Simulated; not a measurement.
Valence configurations of neutral americium (all share [Rn]). Method: scalar-relativistic Kohn-Sham, r2SCAN, spin-polarised, spherical densities, finite nucleus; open shells are filled with parallel spins first (spin-orbit coupling, left out, can overturn this in heavy ions); meta-GGA in the generalised Kohn-Sham scheme; Fermi nuclear charge, rms radius 5.9048 fm; computed with a radial shooting solver on a logarithmic mesh with Libxc functionals. Order these by energy: 5f7 6d2; 5f5 7s2 7p2; 5f7 7p2; 5f5.5 7s1.5 7p2; 5f7 7s1 7p1; 5f6 7s2 7p1; 5f6 7p3; 5f6 6d1 7s2; 5f7 7s2.

Answer. From the lowest, in eV above it: 5f7 7s2 0.000; 5f7 7s1 7p1 1.879; 5f6 6d1 7s2 3.838; 5f7 6d2 4.210; 5f7 7p2 5.209; 5f6 7s2 7p1 5.530; 5f5.5 7s1.5 7p2 11.602; 5f6 7p3 11.905; 5f5 7s2 7p2 16.231. NIST lists [Rn] 5f7 7s2 as the ground configuration; this level of theory agrees among the configurations tried. The energies are those of spherical high-spin densities, not of single terms. No valid solution was reached for [Rn] 5f7.5 7s1.5.

Cost: 10 timed runs behind this (1 unconverged or failed) lasted 0.32 to 2.8 s of wall time each (median 0.34 s), on one thread (processor not recorded).
